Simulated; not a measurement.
All-electron atom: Am+ in [Rn] 5f7 7s1.

Method: Dirac Kohn-Sham, BLYP, spin-unpolarised, spherical densities, point nucleus; open shells are shared between the two j in proportion to 2j + 1; speed of light set to 116.481 atomic units (0.85 times the physical value, a model run); computed with a radial shooting solver on a logarithmic mesh with Libxc functionals.

Energy parts (hartree):
part                       energy
total                 -32283.5389
kinetic                47668.1540
electron-nucleus      -91016.5557
Hartree                11610.9848
exchange-correlation    -546.1219

Orbitals (lengths in bohr, moments of r in powers of bohr; r(90%) holds 90 % of the orbital's charge):
| orbital | occ. | eigenvalue (hartree) | r(90%) |
|---|---|---|---|
| 1s1/2 | 2 | -5030.047 | 0.0220 |
| 2s1/2 | 2 | -992.9483 | 0.0771 |
| 2p1/2 | 2 | -955.1467 | 0.0654 |
| 2p3/2 | 4 | -676.1722 | 0.0869 |
| 3s1/2 | 2 | -252.9006 | 0.191 |
| 3p1/2 | 2 | -236.7900 | 0.183 |
| 3p3/2 | 4 | -171.4930 | 0.223 |
| 3d3/2 | 4 | -149.3607 | 0.199 |
| 3d5/2 | 6 | -138.6908 | 0.209 |
| 4s1/2 | 2 | -66.25689 | 0.404 |
| 4p1/2 | 2 | -59.10121 | 0.405 |
| 4p3/2 | 4 | -41.70833 | 0.485 |
| 4d3/2 | 4 | -31.61718 | 0.491 |
| 4d5/2 | 6 | -29.02703 | 0.512 |
| 4f5/2 | 6 | -16.04144 | 0.516 |
| 4f7/2 | 8 | -15.37817 | 0.527 |
| 5s1/2 | 2 | -15.33847 | 0.822 |
| 5p1/2 | 2 | -12.49576 | 0.858 |
| 5p3/2 | 4 | -8.20493 | 1.03 |
| 5d3/2 | 4 | -4.51683 | 1.17 |
| 5d5/2 | 6 | -3.99948 | 1.23 |
| 5f5/2 | 3 | -0.27162 | 2.35 |
| 5f7/2 | 4 | -0.21957 | 2.57 |
| 6s1/2 | 2 | -2.53005 | 1.81 |
| 6p1/2 | 2 | -1.67836 | 2.04 |
| 6p3/2 | 4 | -0.97980 | 2.64 |
| 7s1/2 | 1 | -0.38233 | 4.89 |

The highest occupied level is 5f7/2 at -5.975 eV. The density falls to 0.001 e/bohr^3 at r = 4.50 bohr.

The run behind this needed 0.26 s (wall time) on one thread (processor not recorded).
